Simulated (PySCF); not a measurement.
# How the electrostatic solvation energy scales with the dielectric constant

System: C2H3AlBrCl, singlet, geometry from GFN2-xTB (such geometries of metal compounds can be far from the true shape). Level: PBE0/6-31G run with PySCF. Sums are taken with unrounded values, so a last digit can differ.

IEF-PCM at a fixed geometry gives E(solvent) - E(gas) = -6.80 kcal/mol in dimethylsulfoxide (ε = 46.826). Other solvents: 2-propanol (ε = 19.264), dichloromethane (ε = 8.93), tetrahydrofuran (ε = 7.4257).

Q: Estimate the other solvents by scaling with f(ε) = (ε - 1)/(2ε + 1) (Onsager, for a dipole).

A: f = 0.4842 for dimethylsulfoxide; each estimate is -6.80 × f(ε)/0.4842.
| solvent | f(ε) | estimate (kcal/mol) | IEF-PCM run (kcal/mol) |
|---|---|---|---|
| 2-propanol | 0.4621 | -6.49 | -6.44 |
| dichloromethane | 0.4205 | -5.90 | -5.78 |
| tetrahydrofuran | 0.4054 | -5.69 | -5.55 |
The scaling leaves out higher multipoles, the cavity's shape and the solute's polarisation. Cavity and dispersion terms are in neither column.
